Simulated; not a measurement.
The numbers below are computed, except where a source is named.
Cr2+, configuration [Ar] 3d4.

Code: a radial shooting solver on a logarithmic mesh with Libxc functionals. Model: non-relativistic Kohn-Sham, SCAN, spin-polarised, spherical densities, point nucleus; open shells are filled with parallel spins first; meta-GGA in the generalised Kohn-Sham scheme.

Energy parts (eV):
| part | energy |
|---|---|
| total | -28399.286 |
| kinetic | 28376.738 |
| electron-nucleus | -67025.164 |
| Hartree | 11563.067 |
| exchange-correlation | -1313.927 |

Orbitals (lengths in bohr, moments of r in powers of bohr; r(max) is where P^2 peaks):
orbital	occ.	eigenvalue (eV)	<r^2>	<r>	r(max)
1s down	1	-5876.751	0.005531	0.06421	0.04225
1s up	1	-5876.724	0.005531	0.06421	0.04225
2s up	1	-688.0705	0.1032	0.2956	0.2458
2s down	1	-685.8427	0.1027	0.2949	0.2456
2p up	3	-586.2751	0.08386	0.2611	0.1990
2p down	3	-584.6364	0.08331	0.2603	0.1987
3s up	1	-98.3747	0.9418	0.9042	0.7832
3s down	1	-92.9532	0.9525	0.9089	0.7835
3p up	3	-69.5231	1.076	0.9571	0.8001
3p down	3	-64.1708	1.092	0.9634	0.8016
3d up	4	-24.4411	1.825	1.197	0.8174

The highest occupied level is 3d up at -24.441 eV. For comparison, the ionisation energy in NIST's Atomic Spectra Database is 30.96 eV (measured). In exact Kohn-Sham theory the highest level is minus the ionisation energy, but local and semilocal functionals leave it too shallow, through self-interaction and a potential that decays too fast; potentials with the right tail come closer. Spin moment in Bohr magnetons: 4. The density falls to 0.001 e/bohr^3 at r = 3.06 bohr. Summed over all electrons, <r^2> = 16.42 bohr^2, which gives a Langevin (diamagnetic) susceptibility term of -13 x 10^-6 cm^3/mol. The spin density at the nucleus is -0.850 e/bohr^3 (1s 0.011, 2s -1.760, 3s 0.899), a Fermi contact field of -44.6 T. Virial ratio -V/T = 2.00079.

Empty levels of this run are not shown, since the potential may be unsettled where no density lies.

The run behind this took 0.13 s of wall time on one thread (processor not recorded).
